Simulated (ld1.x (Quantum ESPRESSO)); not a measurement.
## PBE PAW dataset for Ac, scalar-relativistic all-electron reference.

* Element: Ac
* Generator: ld1.x (Quantum ESPRESSO) 7.5
* Type: PAW
* Functional: PBE
* Relativity: scalar-relativistic
* Frozen core: [Xe] 4f14
* Valence charge: 21
* Reference configuration: 5d10 6s2 6p6 6d1 7s2 7p0
* Partial waves: 6s (bound): rcut 2.20, rcutus 2.40 bohr; 7s (bound): rcut 2.20, rcutus 2.40 bohr; 6p (bound): rcut 3.45, rcutus 3.80 bohr; 7p (bound, empty): rcut 3.45, rcutus 3.80 bohr; 5d (bound): rcut 1.25, rcutus 1.30 bohr; 6d (bound): rcut 1.25, rcutus 1.30 bohr; 5f channel at 0.05 Ry: rcut 2.80, rcutus 2.95 bohr; 5f channel at 0.95 Ry: rcut 2.80, rcutus 2.95 bohr
* Local potential: all-electron potential smoothed inside 1.95 bohr (lloc = -1)
* Core correction: Bessel-smoothed model core inside 0.90 bohr
* Augmentation charge: PSQ, radius 1.30 bohr

All-electron outer shells of the reference configuration (PBE, scalar-relativistic, ld1.x):

```tsv
shell	level (eV)	outermost node (bohr)	outermost maximum (bohr)
5s	-262.78	0.39	0.68
5p	-175.13	0.43	0.75
5d	-80.13	0.45	0.86
6s	-40.59	0.84	1.45
6p	-20.12	0.95	1.75
7s	-3.94	1.90	3.76
6d	-2.25	1.17	2.65
7p	-1.18	2.40	5.20
```

Task: Does the generator finish with these settings?

Result: No. ld1.x (Quantum ESPRESSO) 7.5 stopped with "compute_q_3bess: problem with the q_i coefficients": no Bessel wave vectors were found for the pseudised augmentation function at its matching radius. Before that it printed "qmax not found".

Run time: a run of the calculation behind this lasted 0.69 s of wall time on one thread (processor not recorded).
